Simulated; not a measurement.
Exchange energies: the exact (Fock) value of the Kohn-Sham orbitals and density-functional approximations, in hartree. Species: Pb4+ [Xe] 4f14 5d10; Fr [Rn] 7s1; As [Ar] 3d10 4s2 4p3; Mc [Rn] 5f14 6d10 7s2 7p3. All-electron calculation, non-relativistic Kohn-Sham, LDA (Slater exchange, Perdew-Wang correlation), spin-polarised, spherical densities, point nucleus. Program: a radial shooting solver on a logarithmic mesh with Libxc functionals. Every spin shell is full or empty, so the densities are truly spherical. Functionals are evaluated on that one density, not self-consistently.

functional,Pb4+,Fr,As,Mc
exact,-358.085,-394.238,-81.3170,-620.346
LDA,-344.52,-379.66,-76.769,-600.18
B88,-358.22,-394.34,-81.484,-620.43
PBEsol,-351.63,-387.24,-79.314,-610.54
revPBE,-357.08,-393.07,-81.254,-618.51
RPBE,-357.20,-393.19,-81.316,-618.66
PW91,-358.14,-394.27,-81.448,-620.34
OPTX,-364.94,-401.90,-82.072,-634.43
AM05,-345.24,-380.37,-77.158,-601.03
G96,-359.67,-395.94,-81.684,-623.12
APBE,-358.84,-395.00,-81.798,-621.22
TPSS,-356.46,-392.33,-81.369,-617.03
r2SCAN,-357.38,-393.33,-81.381,-618.55
MS2,-355.62,-391.46,-81.080,-615.92
TASK,-351.66,-387.18,-79.342,-610.38

Timing: 4 timed runs behind this took 0.28 to 0.52 s of wall time each, on one thread (processor not recorded).
